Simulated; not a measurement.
The numbers below are computed, except where a source is named.
How relativity changes the ionisation of neutral berkelium ([Rn] 5f9 7s2) to Bk+ ([Rn] 5f9 7s1). Spin-unpolarised spherical Kohn-Sham, PBE, point nucleus unless stated (finite: rms radius 5.8153 fm), a radial shooting solver on a logarithmic mesh with Libxc functionals. A level marked "c x" has the speed of light scaled by that factor and shares open shells by 2j + 1; other Dirac levels either fill j = l - 1/2 first or share by 2j + 1.

level                               E(Bk) (hartree)  E(Bk+) (hartree)  IE (eV)   HOMO  <r> HOMO (bohr)
non-rel.                                -29104.5732       -29104.3729    5.452     7s            4.720
scalar-rel.                             -32077.4485       -32077.2087    6.525     5f            1.250
scalar-rel., finite nucleus             -32048.1188       -32047.8795    6.512     5f            1.249
Dirac, 2j+1 shares                      -32229.1203       -32228.8797    6.547  5f7/2            1.284
Dirac, low j first                      -32229.2341       -32228.9941    6.532  5f7/2            1.293
Dirac, 2j+1 shares, finite nucleus      -32199.0822       -32198.8421    6.534  5f7/2            1.284
Dirac, c x 1.25                         -30872.5686       -30872.3487    5.986  7s1/2            4.307
Dirac, c x 1.5                          -30264.4250       -30264.2125    5.782  7s1/2            4.451
Dirac, c x 2                            -29724.2762       -29724.0696    5.620  7s1/2            4.577

NIST Atomic Spectra Database: 6.198 eV (measured). The relativistic part of the total energy of Bk is -3095 hartree (Dirac, 2j+1 shares, finite nucleus), 11 % of the non-relativistic value. Spin polarisation and multiplet splitting of open shells are left out at every level.

Beside tabulated values, note that relativity, absent from the non-relativistic runs, is large for the heavy elements, and spin-unpolarised runs miss the spin-polarisation part of the exchange energy of open shells, and scalar-relativistic runs lack spin-orbit coupling.

Cost: 18 timed runs behind this took 0.15 to 0.28 s of wall time each (median 0.23 s), on one thread (processor not recorded).
